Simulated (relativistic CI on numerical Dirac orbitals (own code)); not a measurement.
Calculated at this level of theory: Dirac-Coulomb-Breit CI, KLI orbitals optimised for each configuration, model QED, unscaled Slater integrals (own radial code, finite nucleus).

Configuration list (outside the closed core [Ar]): 3d10.4s, 3d10.4p, 3d10.4d, 3d10.4f, 3d10.5s, 3d10.5p, 3d10.5d, 3d10.5f, 3d10.5g, 3d10.6s, 3d9.4s2, 3d10.6p, 3d10.6d, 3d10.6f, 3d9.4s.4p, 3d10.7s, 3d9.4s.4d, 3d10.8s, 3d9.4s.4f, 3d9.4s.5s, 3d9.4s.5p, 3d9.4s.5d, 3d9.4s.5f. Double excitations out of closed p, d and f shells are left out; levels of such configurations are missing from the list, as are those of other unlisted configurations, and high levels can miss mixing partners.

At this charge energies of transitions that change n are usually good to better than 1 %, and those within a shell (Δn = 0) to a few per cent.

Outline of the computed level scheme of Th LXII. Lowest level of each configuration: 3d10.4s 2S_1/2 at 0.00 eV; 3d10.4p 2P°_1/2 at 140.41 eV; 3d10.4d 2D_3/2 at 632.50 eV; 3d10.4f 2F°_5/2 at 907.12 eV; 3d10.5s 2S_1/2 at 1713.24 eV; 3d10.5p 2P°_1/2 at 1782.21 eV; 3d10.5d 2D_3/2 at 2017.58 eV; 3d10.5f 2F°_5/2 at 2143.05 eV; 3d10.5g 2G_7/2 at 2205.28 eV.

Some strong electric-dipole decays among the lowest 16 levels: 3d10.5g 2G_9/2 → 3d10.4f 2F°_7/2 (7.0e+13 s⁻¹); 3d10.5g 2G_7/2 → 3d10.4f 2F°_5/2 (6.8e+13 s⁻¹); 3d10.5f 2F°_7/2 → 3d10.4d 2D_5/2 (3.9e+13 s⁻¹); 3d10.5f 2F°_5/2 → 3d10.4d 2D_3/2 (3.6e+13 s⁻¹); 3d10.5s 2S_1/2 → 3d10.4p 2P°_3/2 (2.4e+13 s⁻¹); 3d10.5d 2D_5/2 → 3d10.4p 2P°_3/2 (1.9e+13 s⁻¹); 3d10.5p 2P°_1/2 → 3d10.4s 2S_1/2 (1.6e+13 s⁻¹); 3d10.5p 2P°_1/2 → 3d10.4d 2D_3/2 (1.3e+13 s⁻¹).

LS names give the leading component of a level, which can be under half, so a name can repeat, a term be missing and a line seem to break the LS rules.

Timing: the run behind this took 1.5 s of wall time on one thread of Arm Neoverse V1. The host was shared with other jobs, which can slow a run.
